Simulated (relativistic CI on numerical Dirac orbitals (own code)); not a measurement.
Lv78+: q coefficients and field-shift factors

Method of calculation: Dirac-Coulomb-Breit CI, separate exchange-only KLI orbitals for each configuration, derivatives by finite differences, unscaled Slater integrals, QED left out (own radial code, finite nucleus).

CI space (outside the closed core [Ar] 3d10): 4s²4p⁶4d², 4s²4p⁶4d4f, 4s²4p⁵4d³, 4s4p⁶4d²4f, 4s²4p⁶4f5s, 4s²4p⁶4d5s, 4s²4p⁶4f², 4s4p⁶4f³. Double excitations out of closed p, d and f shells are left out; levels of such configurations are missing from the list, as are those of other unlisted configurations, and high levels can miss mixing partners.

With x = (α/α₀)² − 1 an excitation energy changes as ω = ω₀ + qx; K = 2q/ω₀ is the relative enhancement. Terms are leading LS components, so labels can repeat. The field-shift factor is F = δν/δ⟨r²⟩ for the transition from the lowest level.

Lowest level 4s²4p⁶4d² ³F2.

```csv
Level,ω₀ (cm⁻¹),q (cm⁻¹),K,F (GHz/fm²)
4s²4p⁶4d² ³P0,141833,12540,0.177,16.7
4s²4p⁶4d² ³F3,1530042,1.638e+06,2.14,637
4s²4p⁶4d² ³P2,1590344,1.639e+06,2.06,644
4s²4p⁶4d² ³P1,1616947,1.644e+06,2.03,647
4s²4p⁶4d² ¹G4,1617871,1.637e+06,2.02,646
4s²4p⁵4d³ ³D°2,2645188,294300,0.223,710
4s²4p⁵4d³ ³P°1,2697510,309300,0.229,730
4s²4p⁵4d³ ³P°0,2699773,294800,0.218,731
4s²4p⁵4d³ ³F°3,2716815,291900,0.215,708
4s²4p⁶4d² ³F4,3108533,3.276e+06,2.11,1280
4s²4p⁶4d² ¹D2,3159079,3.281e+06,2.08,1290
4s²4p⁶4d² ¹S0,3292618,3.282e+06,1.99,1300
4s²4p⁵4d³ ⁵F°3,4102029,1.923e+06,0.938,1330
4s²4p⁵4d³ ³P°2,4143677,1.926e+06,0.929,1340
4s²4p⁵4d³ ⁵G°4,4145509,1.923e+06,0.928,1330
4s²4p⁵4d³ ⁵D°1,4186808,1.927e+06,0.921,1350
4s²4p⁵4d³ ⁵D°2,4187624,1.935e+06,0.924,1360
4s²4p⁵4d³ ³G°5,4201393,1.92e+06,0.914,1330
4s²4p⁵4d³ ³H°6,4203363,1.911e+06,0.909,1320
4s²4p⁵4d³ ⁵D°0,4204871,1.929e+06,0.918,1350
4s²4p⁵4d³ ³F°4,4206922,1.919e+06,0.913,1360
4s²4p⁵4d³ ³G°3,4209028,1.925e+06,0.915,1350
4s²4p⁵4d³ ³G°4,4257479,1.921e+06,0.902,1350
```

At this charge energies of transitions that change n are usually good to better than 1 %, and those within a shell (Δn = 0) to a few per cent.
